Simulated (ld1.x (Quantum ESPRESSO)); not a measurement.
## Bk, PAW: configuration errors across variants

Bk (Z = 97), PAW, made with ld1.x (Quantum ESPRESSO) 7.5 (PBE, scalar-relativistic). Core [Xe] 4f14 5d10, reference 5f9 6s2 6p6 6d0 7s1 7p1. Waves: 6s (bound): rcut 1.70, rcutus 2.05 bohr; 7s (bound): rcut 1.70, rcutus 2.05 bohr; 6p (bound): rcut 2.30, rcutus 2.50 bohr; 7p (bound): rcut 2.30, rcutus 2.50 bohr; 6d (bound, empty): rcut 3.85, rcutus 4.20 bohr; 6d channel at 0.3 Ry: rcut 3.85, rcutus 4.20 bohr; 5f (bound): rcut 1.50, rcutus 1.80 bohr; 5f channel at 1.1 Ry: rcut 1.50, rcutus 1.80 bohr. Local part: all-electron potential smoothed inside 2.10 bohr (lloc = -2). Core correction: a·sin(br)/r model core, default radius (ld1.x builds one for every PAW set, though the input has nlcc=.false.). Augmentation charge: BESSEL, radius 1.20 bohr.

All-electron excitation energies from the reference (eV): (1) 5f9 6s2 6p6 6d0 7s2 7p0 -3.190; (2) 5f9 6s2 6p6 6d0 7s1 7p0 3.334; (3) 5f9 6s2 6p6 6d0 7s0 7p0 15.513; (4) 5f9 6s1 6p6 6d0 7s2 7p0 56.724; (5) 5f9 6s2 6p6 6d0 7s0 7p2 3.462.

The overlap operator is not positive definite (basis up to 400 Ry) in “base”, “waves 5f (bound): rcut 1.32, rcutus 1.40 bohr; 5f channel at 1.1 Ry: rcut 1.32, rcutus 1.40 bohr”, “waves 5f (bound): rcut 1.44, rcutus 1.52 bohr; 5f channel at 1.1 Ry: rcut 1.44, rcutus 1.52 bohr”, “waves 5f (bound): rcut 1.50, rcutus 1.96 bohr; 5f channel at 1.1 Ry: rcut 1.50, rcutus 1.96 bohr”, “waves 5f (bound): rcut 1.50, rcutus 2.14 bohr; 5f channel at 1.1 Ry: rcut 1.50, rcutus 2.14 bohr”, “waves 5f (bound): rcut 1.50, rcutus 2.26 bohr; 5f channel at 1.1 Ry: rcut 1.50, rcutus 2.26 bohr”, “waves 5f (bound): rcut 1.50, rcutus 2.56 bohr; 5f channel at 1.1 Ry: rcut 1.50, rcutus 2.56 bohr”, “waves 5f (bound): rcut 1.50, rcutus 2.74 bohr; 5f channel at 1.1 Ry: rcut 1.50, rcutus 2.74 bohr”. Such files are unfit for use, however small their errors in these radial tests.

1 further variants failed, have other tests or too few solved ones, and are left out.

Errors AE − PS in meV (a dash: test not solved or not reliable):

```csv
change,(1),(2),(3),(4),(5),bound ghosts
base,+3.3,-1.4,-7.6,-81,-2.2,not determined (overlap not positive)
"waves 5f (bound): rcut 1.32, rcutus 1.40 bohr; 5f channel at 1.1 Ry: rcut 1.32, rcutus 1.40 bohr",+3.2,-1.9,-9.1,-82,-2.5,not determined (overlap not positive)
"waves 5f (bound): rcut 1.44, rcutus 1.52 bohr; 5f channel at 1.1 Ry: rcut 1.44, rcutus 1.52 bohr",+3.3,-1.5,-8.4,-82,-2.3,not determined (overlap not positive)
"waves 5f (bound): rcut 1.50, rcutus 1.96 bohr; 5f channel at 1.1 Ry: rcut 1.50, rcutus 1.96 bohr",+3.1,-1.3,-6.9,-74,-2.4,not determined (overlap not positive)
"waves 5f (bound): rcut 1.50, rcutus 2.14 bohr; 5f channel at 1.1 Ry: rcut 1.50, rcutus 2.14 bohr",+3.1,-1.2,-6.7,-56,-2.5,not determined (overlap not positive)
"waves 5f (bound): rcut 1.50, rcutus 2.26 bohr; 5f channel at 1.1 Ry: rcut 1.50, rcutus 2.26 bohr",+3.0,-1.0,-5.5,-84,-2.7,not determined (overlap not positive)
"waves 5f (bound): rcut 1.50, rcutus 2.56 bohr; 5f channel at 1.1 Ry: rcut 1.50, rcutus 2.56 bohr",+2.8,-0.9,-4.9,-91,-3.3,not determined (overlap not positive)
"waves 5f (bound): rcut 1.50, rcutus 2.74 bohr; 5f channel at 1.1 Ry: rcut 1.50, rcutus 2.74 bohr",+2.6,-0.9,-5.0,-99,-3.5,not determined (overlap not positive)
```

(1) Give the same row for: waves 5f (bound): rcut 1.50, rcutus 1.74 bohr; 5f channel at 1.1 Ry: rcut 1.50, rcutus 1.74 bohr.

Answers

(1) +3.3, -1.4, -7.8, -82, -2.3; bound ghosts: not determined (overlap not positive). Its overlap operator is not positive definite in a basis up to 400 Ry (lowest eigenvalue p -0.10, d -2.74), so the file is unfit for use: the generalised eigenproblem breaks down once the basis is large enough, and its test numbers describe a broken file.

Time and hardware: 9 timed runs behind this needed 2.5 to 2.6 s of wall time each (median 2.6 s), on one thread (processor not recorded).
